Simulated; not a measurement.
Born–Oppenheimer molecular dynamics of C$_{2}$H$_{8}$FGeN (13 atoms, charge 0, multiplicity 1). It starts at the highest image of a converged band. Of that band: Neighbouring images differ by up to 1.4 eV, so the band resolves the path poorly. A vibrational analysis at the climbing image gives one clearly imaginary mode, 1407i cm⁻¹: a first-order saddle point.

Theory: RKS B3LYP-D4/def2-SVP.

```
ensemble                      : NVE (velocity Verlet)
time step                     : 0.5 fs
steps asked                   : 200
starting velocities drawn for : 100 K
seed                          : 12393
```

Frames 1 fs apart, positions in Å, forces in eV/Å.

Velocities at 35 fs (Å/ps):

```
C -0.59 1.20 2.17
Ge 1.56 -1.64 -1.99
N -4.60 2.92 6.09
C -0.01 -2.30 1.15
F -0.59 -0.25 3.29
H 11.67 7.21 11.17
H -4.63 -7.17 2.03
H -4.65 -8.44 1.31
H -17.21 45.58 -103.93
H -5.64 62.48 19.39
H -5.11 -2.52 7.39
H -0.39 7.97 11.11
H -4.32 -9.53 8.93
```

```xyz
13
Properties=species:S:1:pos:R:3:forces:R:3 time_fs=35 energy_less_start_eV=-0.923 T=749
C -1.699 -0.373 0.175 -0.54 0.98 -0.84
Ge 0.150 -0.121 0.764 -2.02 4.31 1.29
N 1.096 -1.378 -0.093 -0.08 -0.84 -0.20
C 0.549 1.769 0.067 0.61 -0.91 -0.57
F 0.216 1.761 -1.289 -0.28 0.38 -0.32
H -2.427 0.342 0.645 0.68 -0.36 -0.14
H -2.100 -1.366 0.284 -0.14 -0.85 0.29
H -1.720 -0.161 -0.923 0.05 -0.01 0.44
H -0.144 0.831 2.215 0.94 -2.18 -0.35
H 0.910 -1.209 -1.094 0.40 -0.23 0.42
H 2.070 -1.498 0.110 0.67 -0.03 -0.13
H 1.615 2.080 0.104 -0.07 -0.13 0.32
H -0.029 2.524 0.636 -0.22 -0.13 -0.22
13
Properties=species:S:1:pos:R:3:forces:R:3 time_fs=36 energy_less_start_eV=-0.832 T=685
C -1.700 -0.371 0.177 -0.57 0.44 -0.79
Ge 0.151 -0.122 0.762 -2.22 4.46 1.26
N 1.092 -1.376 -0.087 0.17 -0.99 -0.14
C 0.550 1.766 0.067 0.63 -0.90 -0.61
F 0.216 1.761 -1.286 -0.24 0.46 -0.42
H -2.412 0.347 0.656 0.56 -0.33 -0.14
H -2.105 -1.377 0.287 0.01 -0.39 0.28
H -1.725 -0.169 -0.920 0.02 0.05 0.35
H -0.157 0.866 2.110 0.95 -2.17 0.22
H 0.907 -1.147 -1.073 0.49 -0.32 0.18
H 2.068 -1.501 0.117 0.53 0.00 -0.19
H 1.614 2.087 0.117 -0.11 -0.15 0.27
H -0.034 2.514 0.644 -0.21 -0.14 -0.26
13
Properties=species:S:1:pos:R:3:forces:R:3 time_fs=37 energy_less_start_eV=-0.724 T=609
C -1.701 -0.369 0.178 -0.49 -0.31 -0.69
Ge 0.152 -0.123 0.760 -2.36 4.35 1.07
N 1.087 -1.374 -0.081 0.61 -1.16 -0.09
C 0.550 1.763 0.068 0.59 -0.86 -0.65
F 0.215 1.761 -1.283 -0.19 0.53 -0.53
H -2.392 0.349 0.665 0.32 -0.18 -0.06
H -2.110 -1.392 0.293 0.20 0.14 0.24
H -1.729 -0.177 -0.913 -0.02 0.11 0.15
H -0.160 0.881 2.007 0.89 -1.99 0.97
H 0.908 -1.089 -1.050 0.56 -0.40 -0.06
H 2.071 -1.504 0.122 0.20 0.07 -0.25
H 1.612 2.093 0.132 -0.12 -0.16 0.20
H -0.042 2.502 0.649 -0.19 -0.14 -0.30
13
Properties=species:S:1:pos:R:3:forces:R:3 time_fs=38 energy_less_start_eV=-0.577 T=505
C -1.703 -0.368 0.179 -0.30 -1.02 -0.57
Ge 0.153 -0.123 0.758 -2.39 3.93 0.68
N 1.083 -1.373 -0.075 1.06 -1.30 -0.13
C 0.552 1.759 0.068 0.49 -0.78 -0.68
F 0.214 1.761 -1.280 -0.13 0.59 -0.63
H -2.369 0.350 0.673 0.02 0.04 0.07
H -2.113 -1.405 0.301 0.33 0.59 0.20
H -1.733 -0.184 -0.905 -0.07 0.17 -0.11
H -0.155 0.876 1.914 0.77 -1.56 1.87
H 0.914 -1.035 -1.028 0.62 -0.50 -0.23
H 2.076 -1.506 0.124 -0.15 0.13 -0.29
H 1.609 2.097 0.149 -0.10 -0.16 0.13
H -0.051 2.490 0.651 -0.16 -0.14 -0.32
13
Properties=species:S:1:pos:R:3:forces:R:3 time_fs=39 energy_less_start_eV=-0.400 T=381
C -1.705 -0.367 0.179 -0.05 -1.50 -0.46
Ge 0.154 -0.123 0.757 -2.33 3.22 0.09
N 1.080 -1.373 -0.070 1.37 -1.34 -0.31
C 0.553 1.754 0.067 0.35 -0.70 -0.69
F 0.213 1.762 -1.278 -0.05 0.63 -0.72
H -2.345 0.351 0.683 -0.26 0.26 0.20
H -2.113 -1.412 0.312 0.39 0.82 0.17
H -1.738 -0.190 -0.898 -0.12 0.22 -0.34
H -0.143 0.857 1.838 0.58 -0.91 2.90
H 0.926 -0.985 -1.008 0.66 -0.61 -0.30
H 2.080 -1.506 0.124 -0.37 0.17 -0.27
H 1.605 2.100 0.167 -0.05 -0.14 0.05
H -0.061 2.475 0.651 -0.12 -0.13 -0.32
13
Properties=species:S:1:pos:R:3:forces:R:3 time_fs=40 energy_less_start_eV=-0.245 T=273
C -1.707 -0.367 0.179 0.17 -1.60 -0.37
Ge 0.154 -0.122 0.755 -2.21 2.41 -0.61
N 1.077 -1.373 -0.064 1.49 -1.28 -0.63
C 0.555 1.749 0.066 0.18 -0.62 -0.65
F 0.212 1.763 -1.276 0.03 0.64 -0.81
H -2.325 0.355 0.694 -0.43 0.36 0.25
H -2.109 -1.412 0.324 0.36 0.82 0.15
H -1.745 -0.193 -0.894 -0.16 0.24 -0.47
H -0.126 0.829 1.791 0.37 -0.16 3.89
H 0.945 -0.942 -0.990 0.66 -0.76 -0.27
H 2.080 -1.506 0.121 -0.38 0.17 -0.18
H 1.601 2.102 0.186 0.01 -0.12 -0.03
H -0.073 2.460 0.647 -0.09 -0.11 -0.29
13
Properties=species:S:1:pos:R:3:forces:R:3 time_fs=41 energy_less_start_eV=-0.206 T=247
C -1.708 -0.369 0.178 0.32 -1.26 -0.29
Ge 0.154 -0.121 0.754 -2.13 1.87 -1.12
N 1.076 -1.375 -0.059 1.42 -1.16 -0.99
C 0.557 1.743 0.064 0.01 -0.56 -0.55
F 0.211 1.764 -1.274 0.11 0.63 -0.90
H -2.308 0.362 0.707 -0.45 0.30 0.18
H -2.102 -1.405 0.337 0.23 0.58 0.15
H -1.753 -0.194 -0.895 -0.17 0.23 -0.43
H -0.104 0.799 1.780 0.24 0.33 4.50
H 0.970 -0.905 -0.975 0.60 -0.90 -0.19
H 2.076 -1.503 0.117 -0.19 0.12 -0.02
H 1.597 2.102 0.205 0.06 -0.10 -0.11
H -0.086 2.444 0.641 -0.06 -0.09 -0.23
13
Properties=species:S:1:pos:R:3:forces:R:3 time_fs=42 energy_less_start_eV=-0.353 T=350
C -1.710 -0.371 0.178 0.40 -0.53 -0.24
Ge 0.153 -0.119 0.752 -2.18 1.92 -1.10
N 1.076 -1.377 -0.055 1.27 -1.02 -1.31
C 0.559 1.737 0.062 -0.14 -0.53 -0.38
F 0.210 1.766 -1.273 0.19 0.58 -0.97
H -2.295 0.372 0.722 -0.34 0.10 0.00
H -2.093 -1.391 0.352 0.03 0.14 0.18
H -1.762 -0.192 -0.900 -0.16 0.19 -0.24
H -0.080 0.773 1.812 0.26 0.25 4.36
H 1.000 -0.877 -0.962 0.49 -0.99 -0.14
H 2.071 -1.499 0.112 0.12 0.03 0.17
H 1.593 2.101 0.222 0.09 -0.07 -0.19
H -0.099 2.426 0.632 -0.03 -0.06 -0.15
13
Properties=species:S:1:pos:R:3:forces:R:3 time_fs=43 energy_less_start_eV=-0.646 T=554
C -1.711 -0.374 0.177 0.43 0.36 -0.20
Ge 0.153 -0.118 0.750 -2.28 2.48 -0.44
N 1.076 -1.380 -0.051 1.14 -0.92 -1.51
C 0.561 1.730 0.060 -0.28 -0.49 -0.15
F 0.209 1.768 -1.272 0.27 0.51 -1.03
H -2.285 0.382 0.738 -0.18 -0.17 -0.23
H -2.083 -1.377 0.368 -0.20 -0.38 0.22
H -1.773 -0.189 -0.906 -0.13 0.11 0.03
H -0.054 0.748 1.885 0.39 -0.34 3.41
H 1.036 -0.859 -0.951 0.33 -1.01 -0.15
H 2.067 -1.496 0.109 0.42 -0.07 0.36
H 1.590 2.100 0.238 0.07 -0.06 -0.26
H -0.112 2.409 0.623 0.01 -0.03 -0.06
13
Properties=species:S:1:pos:R:3:forces:R:3 time_fs=44 energy_less_start_eV=-0.958 T=772
C -1.712 -0.377 0.176 0.43 1.10 -0.15
Ge 0.152 -0.116 0.748 -2.33 3.10 0.56
N 1.077 -1.384 -0.049 1.15 -0.86 -1.58
C 0.563 1.723 0.057 -0.38 -0.42 0.10
F 0.209 1.770 -1.272 0.34 0.42 -1.06
H -2.278 0.391 0.750 -0.05 -0.40 -0.42
H -2.076 -1.366 0.387 -0.36 -0.78 0.24
H -1.785 -0.185 -0.913 -0.09 0.02 0.28
H -0.024 0.720 1.991 0.52 -1.04 2.01
H 1.074 -0.850 -0.941 0.15 -0.95 -0.23
H 2.067 -1.492 0.110 0.55 -0.15 0.53
H 1.588 2.098 0.251 0.04 -0.05 -0.32
H -0.126 2.390 0.612 0.05 0.01 0.03
13
Properties=species:S:1:pos:R:3:forces:R:3 time_fs=45 energy_less_start_eV=-1.191 T=936
C -1.713 -0.379 0.175 0.36 1.41 -0.03
Ge 0.151 -0.114 0.746 -2.23 3.41 1.51
N 1.079 -1.388 -0.047 1.35 -0.85 -1.50
C 0.564 1.716 0.055 -0.47 -0.29 0.34
F 0.208 1.772 -1.272 0.40 0.31 -1.07
H -2.271 0.397 0.759 0.01 -0.52 -0.52
H -2.072 -1.362 0.408 -0.40 -0.85 0.20
H -1.798 -0.181 -0.917 -0.04 -0.06 0.44
H 0.011 0.682 2.115 0.55 -1.51 0.58
H 1.114 -0.850 -0.933 -0.03 -0.84 -0.35
H 2.072 -1.490 0.115 0.43 -0.21 0.64
H 1.586 2.096 0.261 -0.01 -0.06 -0.37
H -0.139 2.372 0.602 0.10 0.05 0.12
13
Properties=species:S:1:pos:R:3:forces:R:3 time_fs=46 energy_less_start_eV=-1.318 T=1026
C -1.713 -0.380 0.173 0.22 1.20 0.19
Ge 0.149 -0.111 0.745 -2.00 3.32 2.21
N 1.083 -1.393 -0.047 1.67 -0.84 -1.33
C 0.565 1.708 0.052 -0.53 -0.11 0.53
F 0.208 1.775 -1.273 0.44 0.19 -1.05
H -2.263 0.397 0.763 -0.02 -0.50 -0.52
H -2.071 -1.366 0.431 -0.30 -0.57 0.06
H -1.812 -0.177 -0.917 0.00 -0.13 0.47
H 0.051 0.630 2.246 0.48 -1.67 -0.59
H 1.153 -0.859 -0.928 -0.17 -0.70 -0.48
H 2.081 -1.491 0.127 0.13 -0.22 0.70
H 1.584 2.093 0.268 -0.05 -0.06 -0.39
H -0.151 2.355 0.593 0.15 0.10 0.20
```

Of the whole run (100 fs, mean temperature of the second half 884 K): The conserved energy stayed within 0.24 meV per atom of its start (net change -0.12 meV per atom), so the integration is sound. The kinetic energy rose, since the run started high on the potential surface and went downhill. A run of 0.1 ps of so small a system gives no equilibrium averages. The orbitals stay closed-shell, which can raise the energy where a bond breaks towards radicals; this wasn't checked here.

The run took 9 min on 2 threads of Intel(R) Xeon(R) 6975P-C (Granite Rapids), with other jobs on the host, peak memory 0.35 GiB.
